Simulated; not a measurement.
F$_{4}$Te, charge -1, doublet, at a GFN2-xTB geometry (a state made from the parent by changing its charge; the spin is typed, not shown lowest) (core potentials on Te) (a gas-phase anion, which may not be bound at this level); the program with B3LYP/def2-SV(P).

A correct input:

Here is a job for the program.
Input:
```yaml
crystal:
  periodic: [false, false, false]
  atoms:
    - {symbol: Te, position_ang: [0.07557501, 0.01248993, 0.10337542]}
    - {symbol: F, position_ang: [0.96051296, 1.97270793, -0.10944578]}
    - {symbol: F, position_ang: [1.54213324, -1.56088486, -0.10772023]}
    - {symbol: F, position_ang: [-1.25744532, -1.53123361, -0.18942752]}
    - {symbol: F, position_ang: [-1.68185650, 1.04724648, -0.19068666]}
basis:
  gaussian:
    orbitals: def2-SV_P_.json
hamiltonian:
  xc: b3lyp
total_charge: -1
magnetization: {spin_polarized: true, initial_magnetization: 1}
```
The basis file holds def2-SV(P) in the JSON format of the Basis Set Exchange.

It converges to -667.20773 Eh.

Edit:
Input:
```diff
   gaussian:
-    orbitals: def2-SV_P_.json
+    orbitals_basis: def2-SV_P_.json
 hamiltonian:
```

Problem. What does the program do after this edit?

Solution. A key is misspelt. The program stops before any SCF cycle: `Error: YAML parse error: error: line 11 column 5: unknown field 'orbitals_basis', expected one of orbitals, fitting, final_grid, nuclear_model, ghost_atoms, point_charges, symmetry_tolerance_ang, pivot_positions_ang, initial_orbitals, maximum_overlap, occupati`.

Edit:
```diff
-    - {symbol: F, position_ang: [0.96051296, 1.97270793, -0.10944578]}
+    - {symbol: F, position_ang: [0.34105639, 0.60055533, 0.03952906]}
```

Problem. Predict the outcome of the edited job.

Solution. Two atoms were placed far too close. The run ends without an error, but with the wrong result: -649.92665 Eh against -667.20773 Eh for the correct input (17.28 Eh).

Edit:
```diff
 total_charge: -1
-magnetization: {spin_polarized: true, initial_magnetization: 1}
```

Problem. Predict the outcome of the edited job.

Solution. The magnetization block was left out for an open shell. The run ends without an error, but with the result of another method (restricted open-shell): -667.20707 Eh against -667.20773 Eh for the correct input (0.413 kcal/mol).

Edit:
```diff
 crystal:
-  periodic: [false, false, false]
+  periodic: [true, true, true]
   atoms:
```

Problem. Predict the outcome of the edited job.

Solution. periodic was left true beside a Gaussian basis. The program stops before any SCF cycle: `Error: YAML parse error: error: line 2 column 3: crystal: missing field 'lattice' (a structure is typed as 'lattice' and 'atoms', a molecule's as 'atoms' in Å alone, or read from a run's directory, 'checkpoint')`.
